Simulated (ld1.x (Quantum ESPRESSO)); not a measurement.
**Building the PAW potential for Ru (LDA (PZ), fully relativistic).**

Input for ld1.x (Quantum ESPRESSO) 7.5:

```
&input
   title='Ru', zed=44., rel=2, dft='PZ', iswitch=3,
   config='[Kr] 4d6 5s2 5p0', rel_dist='average',
   nld=5, rlderiv=2.20, eminld=-8.0, emaxld=5.0, deld=0.04
 /
 &inputp
   pseudotype=3, lpaw=.true., tm=.true., lloc=-1, rcloc=1.25,
   nlcc=.false.,
   which_augfun='BESSEL', rmatch_augfun=1.25,
   file_pseudopw='Ru.UPF', file_wfcaegen='ae.wfc', file_wfcncgen='nc.wfc', file_beta='beta', file_chi='chi', file_wfcusgen='us.wfc'
 /
6
4S  1  0   2.00   0.00  1.55  2.00  0.0
5S  2  0   2.00   0.00  1.55  2.00  0.0
4P  2  1   6.00   0.00  1.50  1.70  0.0
5P  3  1   0.00   0.00  1.50  1.70  0.0
4D  3  2   6.00   0.00  1.20  1.60  0.0
4D  3  2   0.00   0.90  1.20  1.60  0.0
 &test
   configts(1)='4s2 4p6 4d6 5s2 5p0'
 /
```

Command:

```bash
ld1.x < Ru.in > Ru.out
```

Resulting log (shortened: banner, matrices, multipoles, cross overlaps and the repeated all-electron block are left out):

```
Program LD1 v.7.5
     --------------------------- All-electron run ----------------------------

     Ru
     dirac relativistic calculation

     atomic number is 44.00
     dft =PZ   lsd =0 sic =0 latt =0  beta=0.20 tr2=1.0E-14
     Exchange-correlation= PZ
                           (   1   1   0   0   0   0   0)
     mesh =1233 r(mesh) = 101.06970 a.u. xmin = -7.00 dx = 0.01250
     1 Ry =  13.60569312 eV, c = 137.03599908

     n l j   nl                  e(Ry)          e(Ha)          e(eV)
     Spin orbit split results
     1 0 0.5 1S 1( 2.00)     -1609.6575      -804.8287    -21900.5059
     2 0 0.5 2S 1( 2.00)      -231.6742      -115.8371     -3152.0886
     2 1 0.5 2P 1( 2.00)      -214.2302      -107.1151     -2914.7510
     2 1 1.5 2P 1( 4.00)      -204.6234      -102.3117     -2784.0433
     3 0 0.5 3S 1( 2.00)       -40.9747       -20.4873      -557.4887
     3 1 0.5 3P 1( 2.00)       -34.2022       -17.1011      -465.3450
     3 1 1.5 3P 1( 4.00)       -32.5710       -16.2855      -443.1515
     4 0 0.5 4S 1( 2.00)        -5.8550        -2.9275       -79.6612
     4 1 0.5 4P 1( 2.00)        -3.8228        -1.9114       -52.0116
     4 1 1.5 4P 1( 4.00)        -3.5672        -1.7836       -48.5344
     3 2 1.5 3D 1( 4.00)       -20.5372       -10.2686      -279.4234
     3 2 2.5 3D 1( 6.00)       -20.2191       -10.1095      -275.0942
     4 2 1.5 4D 1( 2.40)        -0.5906        -0.2953        -8.0356
     4 2 2.5 4D 1( 3.60)        -0.5646        -0.2823        -7.6815
     5 0 0.5 5S 1( 2.00)        -0.3990        -0.1995        -5.4293
     5 1 0.5 5P 1( 0.00)        -0.1178        -0.0589        -1.6030
     5 1 1.5 5P 1( 0.00)        -0.1063        -0.0531        -1.4463
     Averaged results
     1 0     1S 1( 2.00)     -1609.6575      -804.8287    -21900.5059
     2 0     2S 1( 2.00)      -231.6742      -115.8371     -3152.0886
     2 1     2P 1( 6.00)      -207.8257      -103.9128     -2827.6125
     3 0     3S 1( 2.00)       -40.9747       -20.4873      -557.4887
     3 1     3P 1( 6.00)       -33.1148       -16.5574      -450.5493
     4 0     4S 1( 2.00)        -5.8550        -2.9275       -79.6612
     4 1     4P 1( 6.00)        -3.6524        -1.8262       -49.6935
     3 2     3D 1(10.00)       -20.3463       -10.1732      -276.8259
     4 2     4D 1( 6.00)        -0.5750        -0.2875        -7.8231
     5 0     5S 1( 2.00)        -0.3990        -0.1995        -5.4293
     5 1     5P 1( 0.00)        -0.1101        -0.0551        -1.4985

     final scf error:  7.6E-15 reached in  30 iterations

     Etot =   -9054.007250 Ry,   -4527.003625 Ha, -123186.044172 eV

     Ekin =    9419.370899 Ry,    4709.685450 Ha,  128157.069869 eV
     Encl =  -21901.928376 Ry,  -10950.964188 Ha, -297990.916281 eV
     Eh   =    3686.422916 Ry,    1843.211458 Ha,   50156.338918 eV
     Exc  =    -257.872690 Ry,    -128.936345 Ha,   -3508.536678 eV

     normalization and overlap integrals

     s(1S/1S) =  1.000000  <r> =   0.0335  <r2> =    0.0015  r(max) =   0.0216
     s(2S/2S) =  1.000000  <r> =   0.1455  <r2> =    0.0250  r(max) =   0.1229
     s(2P/2P) =  1.000000  <r> =   0.1237  <r2> =    0.0188  r(max) =   0.0957
     s(2P/2P) =  1.000000  <r> =   0.1285  <r2> =    0.0201  r(max) =   0.0993
     s(3S/3S) =  1.000000  <r> =   0.4032  <r2> =    0.1863  r(max) =   0.3600
     s(3P/3P) =  1.000000  <r> =   0.3961  <r2> =    0.1827  r(max) =   0.3467
     s(3P/3P) =  1.000000  <r> =   0.4069  <r2> =    0.1926  r(max) =   0.3600
     s(4S/4S) =  1.000000  <r> =   1.0146  <r2> =    1.1678  r(max) =   0.9078
     s(4P/4P) =  1.000000  <r> =   1.0999  <r2> =    1.3880  r(max) =   0.9664
     s(4P/4P) =  1.000000  <r> =   1.1309  <r2> =    1.4678  r(max) =   0.9909
     s(3D/3D) =  1.000000  <r> =   0.3823  <r2> =    0.1752  r(max) =   0.2984
     s(3D/3D) =  1.000000  <r> =   0.3858  <r2> =    0.1783  r(max) =   0.3022
     s(4D/4D) =  1.000000  <r> =   1.5983  <r2> =    3.1392  r(max) =   1.1952
     s(4D/4D) =  1.000000  <r> =   1.6208  <r2> =    3.2333  r(max) =   1.2102
     s(5S/5S) =  1.000000  <r> =   3.1709  <r2> =   11.5598  r(max) =   2.6269
     s(5P/5P) =  1.000000  <r> =   4.4273  <r2> =   23.1289  r(max) =   3.4584
     s(5P/5P) =  1.000000  <r> =   4.5942  <r2> =   24.9198  r(max) =   3.5906

     ------------------------ End of All-electron run ------------------------

     --------------------- Generating PAW atomic setup --------------------

      Generating local potential from pseudized AE potential:
      Matching radius rcloc =   1.2500

      Local pseudo, rcloc= 1.241 Estimated cut-off energy=    16.22 Ry

      Computing core charge for PAW:

       r > 0.66 : true rho core
       r < 0.66 : rho core = a sin(br)/r    a=  33.77  b=   4.07

      Integrated core pseudo-charge :   7.00

     Fully relativistic calculation: |psi|^2

     Wfc 4S LC norm =  0.99964677 SC norm =  0.00035311 missing  0.00000012
     Speed at rcutus      0.450 a.u.,  v/c =  0.003286,  (v/c)^2 = -0.00001080

     Wfc 5S LC norm =  0.99996123 SC norm =  0.00003569 missing  0.00000308
     Speed at rcutus      0.651 a.u.,  v/c =  0.004751,  (v/c)^2 =  0.00002257

     Wfc 4P LC norm =  0.99969785 SC norm =  0.00030201 missing  0.00000014
     Speed at rcutus      0.509 a.u.,  v/c =  0.003713,  (v/c)^2 = -0.00001379

     Wfc 4P LC norm =  0.99971183 SC norm =  0.00028765 missing  0.00000052
     Speed at rcutus      0.468 a.u.,  v/c =  0.003415,  (v/c)^2 = -0.00001166

     Wfc 5P LC norm =  0.99998106 SC norm =  0.00001795 missing  0.00000099
     Speed at rcutus      0.296 a.u.,  v/c =  0.002162,  (v/c)^2 =  0.00000467

     Wfc 5P LC norm =  0.99998248 SC norm =  0.00001382 missing  0.00000370
     Speed at rcutus      0.251 a.u.,  v/c =  0.001828,  (v/c)^2 =  0.00000334

     Wfc 4D LC norm =  0.99984295 SC norm =  0.00015701 missing  0.00000004
     Speed at rcutus      1.239 a.u.,  v/c =  0.009044,  (v/c)^2 =  0.00008179

     Wfc 4D LC norm =  0.99984660 SC norm =  0.00014865 missing  0.00000475
     Speed at rcutus      1.246 a.u.,  v/c =  0.009094,  (v/c)^2 =  0.00008271
      Wfc-us  4S rcutus= 1.995  Estimated cut-off energy=    14.49 Ry
      Wfc-us  5S rcutus= 1.995  Estimated cut-off energy=    29.63 Ry
      Wfc-us  4P rcutus= 1.717  Estimated cut-off energy=    28.83 Ry
      Wfc-us  4P rcutus= 1.717  Estimated cut-off energy=    28.67 Ry
      Wfc-us  5P rcutus= 1.717  Estimated cut-off energy=    53.07 Ry
      Wfc-us  5P rcutus= 1.717  Estimated cut-off energy=    52.29 Ry
      Wfc-us  4D rcutus= 1.593  Estimated cut-off energy=    45.01 Ry
      Wfc-us  4D rcutus= 1.593  Estimated cut-off energy=    44.96 Ry
      Wfc-us  4D rcutus= 1.593  Estimated cut-off energy=    51.51 Ry
      Wfc-us  4D rcutus= 1.593  Estimated cut-off energy=    51.10 Ry

     Required augmentation: BESSEL   radius:    1.250000
     Suggested rho cutoff for augmentation:  62.89 Ry

     Estimated PAW energy = -422.307948 Ryd

     ------------------- End of pseudopotential generation -------------------

     Computing logarithmic derivative in   2.19149
     Computing logarithmic derivative in   2.19149
     Computing the partial wave expansion
     R is outside the sphere for l=    0 j= 0.50
     R is outside the sphere for l=    0 j= 0.50
     R is outside the sphere for l=    1 j= 0.50
     R is outside the sphere for l=    1 j= 0.50
     R is outside the sphere for l=    1 j= 1.50
     R is outside the sphere for l=    1 j= 1.50
     R is outside the sphere for l=    2 j= 1.50
     R is outside the sphere for l=    2 j= 1.50
     R is outside the sphere for l=    2 j= 2.50
     R is outside the sphere for l=    2 j= 2.50

     ---------------------- Testing the pseudopotential ----------------------

     Ru
     dirac relativistic calculation

     atomic number is 44.00   valence charge is 16.00
     dft = SLA  PZ   NOGX NOGC   lsd =0 sic =0 latt =0  beta=0.20 tr2=1.0E-14
     mesh =1233 r(mesh) = 101.06970 xmin = -7.00 dx = 0.01250

     n l  j  nl             e AE (Ry)       e PS (Ry)    De AE-PS (Ry)
     1 0 0.5 4S   1( 2.00)       -5.85499       -5.85499        0.00000
     2 1 0.5 4P   1( 2.00)       -3.82278       -3.82278        0.00000
     2 1 1.5 4P   1( 4.00)       -3.56721       -3.56722        0.00000
     3 2 1.5 4D   1( 2.40)       -0.59061       -0.59060       -0.00000
     3 2 2.5 4D   1( 3.60)       -0.56458       -0.56459        0.00001
     2 0 0.5 5S   1( 2.00)       -0.39905       -0.39905        0.00000
     3 1 0.5 5P   1( 0.00)       -0.11782       -0.11781       -0.00001
     3 1 1.5 5P   1( 0.00)       -0.10630       -0.10630       -0.00000

     eps = 7.1E-15  iter =  3

     Etot =   -9054.007250 Ry,   -4527.003625 Ha, -123186.044172 eV
     Etotps =  -422.307964 Ry,    -211.153982 Ha,   -5745.792560 eV

     Ekin =     265.662659 Ry,     132.831330 Ha,    3614.524613 eV
     Encl =    -588.149227 Ry,    -294.074613 Ha,   -8002.177888 eV
     Ehrt =     158.051315 Ry,      79.025657 Ha,    2150.397685 eV
     Ecxc =    -257.872711 Ry,    -128.936355 Ha,   -3508.536970 eV

     ---------------------- End of pseudopotential test ----------------------
```

Generation and configuration tests took about 3.3 s on one core of a shared server CPU.

Transferability test of the new file with ld1.x, input:

```
&input
   title='Ru', zed=44., rel=2, dft='PZ', iswitch=2,
   config='[Kr] 4d6 5s2 5p0', rel_dist='average'
 /
 &test
   file_pseudo='Ru.UPF', nconf=8,
   configts(1)='4s2 4p6 4d6 5s2 5p0',
   configts(2)='4s2 4p6 4d7 5s1 5p0',
   configts(3)='4s2 4p6 4d7 5s0 5p0',
   configts(4)='4s2 4p6 4d6 5s0 5p0',
   configts(5)='4s2 4p6 4d7 5s0.5 5p0',
   configts(6)='4s1 4p6 4d7 5s1 5p0',
   configts(7)='4s2 4p6 4d7.5 5s0.5 5p0',
   configts(8)='4s2 4p6 4d6 5s1 5p1'
 /
```

```bash
ld1.x < Ru.test.in > Ru.test.out
```

Pseudopotential blocks of its output, shortened (energy terms left out):

```
     ---------------------- Testing the pseudopotential ----------------------

     n l  j  nl             e AE (Ry)       e PS (Ry)    De AE-PS (Ry)
     1 0 0.5 4S   1( 2.00)       -5.85499       -5.85499        0.00000
     2 1 0.5 4P   1( 2.00)       -3.82278       -3.82278        0.00000
     2 1 1.5 4P   1( 4.00)       -3.56721       -3.56722        0.00000
     3 2 1.5 4D   1( 2.40)       -0.59061       -0.59060       -0.00000
     3 2 2.5 4D   1( 3.60)       -0.56458       -0.56459        0.00001
     2 0 0.5 5S   1( 2.00)       -0.39905       -0.39905        0.00000
     3 1 0.5 5P   1( 0.00)       -0.11782       -0.11781       -0.00001
     3 1 1.5 5P   1( 0.00)       -0.10630       -0.10630       -0.00000

     eps = 7.1E-15  iter =  3

     Etot =   -9054.007250 Ry,   -4527.003625 Ha, -123186.044172 eV
     Etotps =  -422.307964 Ry,    -211.153982 Ha,   -5745.792560 eV

     ---------------------- End of pseudopotential test ----------------------

          ---------------------- Testing the pseudopotential ----------------------

     n l  j  nl             e AE (Ry)       e PS (Ry)    De AE-PS (Ry)
     1 0 0.5 4S   1( 2.00)       -5.61536       -5.61577        0.00041
     2 1 0.5 4P   1( 2.00)       -3.59160       -3.59218        0.00057
     2 1 1.5 4P   1( 4.00)       -3.33902       -3.33958        0.00056
     3 2 1.5 4D   1( 2.80)       -0.41156       -0.41184        0.00028
     3 2 2.5 4D   1( 4.20)       -0.38773       -0.38801        0.00029
     2 0 0.5 5S   1( 1.00)       -0.33210       -0.33220        0.00010
     3 1 0.5 5P   1( 0.00)       -0.08225       -0.08226        0.00001
     3 1 1.5 5P   1( 0.00)       -0.07349       -0.07350        0.00001

     eps = 4.0E-15  iter = 15

     Etot =   -9054.125899 Ry,   -4527.062950 Ha, -123187.658481 eV
     Etotps =  -422.426837 Ry,    -211.213418 Ha,   -5747.409909 eV
     dEtot_ae =      -0.118650 Ry
     dEtot_ps =      -0.118873 Ry,   Delta E=       0.000223 Ry

     ---------------------- End of pseudopotential test ----------------------

          ---------------------- Testing the pseudopotential ----------------------

     n l  j  nl             e AE (Ry)       e PS (Ry)    De AE-PS (Ry)
     1 0 0.5 4S   1( 2.00)       -6.16406       -6.16458        0.00052
     2 1 0.5 4P   1( 2.00)       -4.14210       -4.14262        0.00052
     2 1 1.5 4P   1( 4.00)       -3.89012       -3.89058        0.00046
     3 2 1.5 4D   1( 2.80)       -0.95583       -0.95590        0.00007
     3 2 2.5 4D   1( 4.20)       -0.93122       -0.93129        0.00007
     2 0 0.5 5S   1( 0.00)       -0.79589       -0.79598        0.00010
     3 1 0.5 5P   1( 0.00)       -0.47289       -0.47286       -0.00004
     3 1 1.5 5P   1( 0.00)       -0.45568       -0.45565       -0.00003

     eps = 3.8E-15  iter = 13

     Etot =   -9053.566241 Ry,   -4526.783121 Ha, -123180.043946 eV
     Etotps =  -421.867079 Ry,    -210.933540 Ha,   -5739.794020 eV
     dEtot_ae =       0.441008 Ry
     dEtot_ps =       0.440885 Ry,   Delta E=       0.000124 Ry

     ---------------------- End of pseudopotential test ----------------------

          ---------------------- Testing the pseudopotential ----------------------

     n l  j  nl             e AE (Ry)       e PS (Ry)    De AE-PS (Ry)
     1 0 0.5 4S   1( 2.00)       -7.09683       -7.09684        0.00001
     2 1 0.5 4P   1( 2.00)       -5.06507       -5.06516        0.00009
     2 1 1.5 4P   1( 4.00)       -4.80961       -4.80969        0.00008
     3 2 1.5 4D   1( 2.40)       -1.80801       -1.80803        0.00002
     3 2 2.5 4D   1( 3.60)       -1.78037       -1.78040        0.00003
     2 0 0.5 5S   1( 0.00)       -1.42501       -1.42496       -0.00005
     3 1 0.5 5P   1( 0.00)       -1.01901       -1.01900       -0.00000
     3 1 1.5 5P   1( 0.00)       -0.99117       -0.99117       -0.00000

     eps = 5.8E-15  iter =  8

     Etot =   -9052.211145 Ry,   -4526.105572 Ha, -123161.606919 eV
     Etotps =  -420.511908 Ry,    -210.255954 Ha,   -5721.355981 eV
     dEtot_ae =       1.796105 Ry
     dEtot_ps =       1.796055 Ry,   Delta E=       0.000049 Ry

     ---------------------- End of pseudopotential test ----------------------

          ---------------------- Testing the pseudopotential ----------------------

     n l  j  nl             e AE (Ry)       e PS (Ry)    De AE-PS (Ry)
     1 0 0.5 4S   1( 2.00)       -5.87809       -5.87858        0.00049
     2 1 0.5 4P   1( 2.00)       -3.85526       -3.85583        0.00057
     2 1 1.5 4P   1( 4.00)       -3.60300       -3.60353        0.00054
     3 2 1.5 4D   1( 2.80)       -0.67311       -0.67331        0.00020
     3 2 2.5 4D   1( 4.20)       -0.64893       -0.64913        0.00021
     2 0 0.5 5S   1( 0.50)       -0.55747       -0.55758        0.00011
     3 1 0.5 5P   1( 0.00)       -0.26951       -0.26952        0.00000
     3 1 1.5 5P   1( 0.00)       -0.25648       -0.25649        0.00001

     eps = 1.4E-15  iter = 11

     Etot =   -9053.904185 Ry,   -4526.952093 Ha, -123184.641910 eV
     Etotps =  -422.205072 Ry,    -211.102536 Ha,   -5744.392642 eV
     dEtot_ae =       0.103064 Ry
     dEtot_ps =       0.102892 Ry,   Delta E=       0.000172 Ry

     ---------------------- End of pseudopotential test ----------------------

          ---------------------- Testing the pseudopotential ----------------------

     n l  j  nl             e AE (Ry)       e PS (Ry)    De AE-PS (Ry)
     1 0 0.5 4S   1( 1.00)       -6.58518       -6.58547        0.00029
     2 1 0.5 4P   1( 2.00)       -4.53861       -4.53846       -0.00015
     2 1 1.5 4P   1( 4.00)       -4.27773       -4.27764       -0.00009
     3 2 1.5 4D   1( 2.80)       -1.24385       -1.24392        0.00008
     3 2 2.5 4D   1( 4.20)       -1.21539       -1.21550        0.00010
     2 0 0.5 5S   1( 1.00)       -0.90254       -0.90266        0.00012
     3 1 0.5 5P   1( 0.00)       -0.54990       -0.54998        0.00008
     3 1 1.5 5P   1( 0.00)       -0.52975       -0.52983        0.00008

     eps = 6.6E-16  iter = 15

     Etot =   -9048.043086 Ry,   -4524.021543 Ha, -123104.897594 eV
     Etotps =  -416.343932 Ry,    -208.171966 Ha,   -5664.647769 eV
     dEtot_ae =       5.964163 Ry
     dEtot_ps =       5.964032 Ry,   Delta E=       0.000131 Ry

     ---------------------- End of pseudopotential test ----------------------

          ---------------------- Testing the pseudopotential ----------------------

     n l  j  nl             e AE (Ry)       e PS (Ry)    De AE-PS (Ry)
     1 0 0.5 4S   1( 2.00)       -5.50988       -5.51036        0.00048
     2 1 0.5 4P   1( 2.00)       -3.48949       -3.49004        0.00055
     2 1 1.5 4P   1( 4.00)       -3.23809       -3.23860        0.00051
     3 2 1.5 4D   1( 3.00)       -0.33291       -0.33303        0.00012
     3 2 2.5 4D   1( 4.50)       -0.31013       -0.31026        0.00013
     2 0 0.5 5S   1( 0.50)       -0.30055       -0.30075        0.00020
     3 1 0.5 5P   1( 0.00)       -0.06514       -0.06511       -0.00003
     3 1 1.5 5P   1( 0.00)       -0.05757       -0.05755       -0.00003

     eps = 1.1E-16  iter = 11

     Etot =   -9054.146593 Ry,   -4527.073297 Ha, -123187.940040 eV
     Etotps =  -422.447561 Ry,    -211.223781 Ha,   -5747.691881 eV
     dEtot_ae =      -0.139344 Ry
     dEtot_ps =      -0.139598 Ry,   Delta E=       0.000254 Ry

     ---------------------- End of pseudopotential test ----------------------

          ---------------------- Testing the pseudopotential ----------------------

     n l  j  nl             e AE (Ry)       e PS (Ry)    De AE-PS (Ry)
     1 0 0.5 4S   1( 2.00)       -5.96828       -5.96831        0.00003
     2 1 0.5 4P   1( 2.00)       -3.93616       -3.93626        0.00009
     2 1 1.5 4P   1( 4.00)       -3.68062       -3.68072        0.00010
     3 2 1.5 4D   1( 2.40)       -0.69815       -0.69822        0.00007
     3 2 2.5 4D   1( 3.60)       -0.67176       -0.67184        0.00008
     2 0 0.5 5S   1( 1.00)       -0.47195       -0.47194       -0.00001
     3 1 0.5 5P   1( 0.33)       -0.17496       -0.17497        0.00001
     3 1 1.5 5P   1( 0.67)       -0.16188       -0.16189        0.00001

     eps = 6.8E-15  iter = 11

     Etot =   -9053.710335 Ry,   -4526.855168 Ha, -123182.004446 eV
     Etotps =  -422.011064 Ry,    -211.005532 Ha,   -5741.753038 eV
     dEtot_ae =       0.296914 Ry
     dEtot_ps =       0.296899 Ry,   Delta E=       0.000015 Ry

     ---------------------- End of pseudopotential test ----------------------
```
